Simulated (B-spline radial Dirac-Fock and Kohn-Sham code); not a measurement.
Binding energies of Mt¹⁷⁺

System: the Mt¹⁷⁺ ion in the configuration 1s2 2s2 2p6 3s2 3p6 3d10 4s2 4p6 4d10 4f14 5s2 5p6 5d10 5f6 6s2 6p6 (tabulated as the ground configuration, which this calculation does not bear out); nuclear rms radius 6.0196 fm (A = 277).

Model: multi-electron Dirac-Fock with separately optimised hole states, Breit and Lamb-shift corrections added in first order. Program: an atomic code on a B-spline grid. No correlation. Energies are counted from the vacuum level.

All terms are in eV, carry their sign (relaxation lowers the binding energy) and add up to the binding energy; ⟨r⟩ is the mean radius of the orbital in the initial state.

```
subshell  −ε (Koopmans)  relaxation    Breit      QED  binding energy  ⟨r⟩ (bohr)
      1s       179189.0     -117.61  -888.99  -477.00        177705.4       0.010
      2s        36459.1      -66.25  -122.49   -89.04         36181.3       0.042
   2p1/2        35407.9      -74.03  -204.19   -15.59         35114.1       0.033
   2p3/2        26107.4      -62.82   -90.70   -13.15         25940.7       0.046
      3s        10081.6      -35.26   -26.26   -20.26          9999.8       0.112
   3p1/2         9586.7      -37.49   -43.65    -4.28          9501.2       0.104
   3p3/2         7335.3      -31.56   -18.21    -3.85          7281.6       0.127
   3d3/2         6576.9      -35.99   -17.67     1.21          6524.4       0.108
   3d5/2         6181.3      -34.25   -11.80     0.33          6135.6       0.115
      4s         3160.1      -14.78    -6.80    -5.69          3132.8       0.240
   4p1/2         2921.7      -15.22   -11.36    -1.04          2894.1       0.236
   4p3/2         2279.5      -12.31    -4.03    -0.99          2262.2       0.277
   4d3/2         1909.8      -12.97    -3.49     0.40          1893.8       0.269
   4d5/2         1802.4      -12.22    -1.97     0.17          1788.4       0.280
   4f5/2         1317.6      -13.77    -0.65     0.45          1303.7       0.260
   4f7/2         1286.8      -13.36     0.05     0.34          1273.8       0.265
      5s         1088.0       -4.64    -1.85    -1.64          1079.9       0.477
   5p1/2          980.0       -4.54    -3.03    -0.24           972.2       0.485
   5p3/2          795.6       -3.34    -0.92    -0.24           791.1       0.560
   5d3/2          632.4       -3.08    -0.68     0.14           628.8       0.590
   5d5/2          604.2       -2.81    -0.30     0.08           601.2       0.612
      5f          412.4       -2.21     0.15     0.12           410.5       0.686
      6s          450.6       -0.76    -0.56    -0.50           448.8       0.906
   6p1/2          403.7       -0.76    -0.88    -0.07           402.0       0.941
   6p3/2          348.2       -0.48    -0.26    -0.06           347.4       1.071
```

For the deepest level, K (1s), the Breit terms make up -0.500 % of the binding energy, QED -0.268 % and orbital relaxation -0.066 %.

Spin-orbit splittings: 2p 9173.4 eV, 3p 2219.6 eV, 3d 388.8 eV, 4p 631.9 eV, 4d 105.4 eV, 4f 29.89 eV, 5p 181.1 eV, 5d 27.68 eV.

Going to the tabulated ground configuration of the next ion removes an electron from O6,7 (5f), computed at 410.5 eV. NIST lists 406 ± 3 eV as the ionisation energy of this species (theoretical), -4.50 eV from the computed value. Where a p, d or f shell is open in either ion the computed value averages over both j values and all terms, while the table refers to the lowest levels; that difference holds spin-orbit splitting (largest in heavy or highly charged ions), term energies where several electrons share open shells, and correlation, and it can reach 10 % or more.
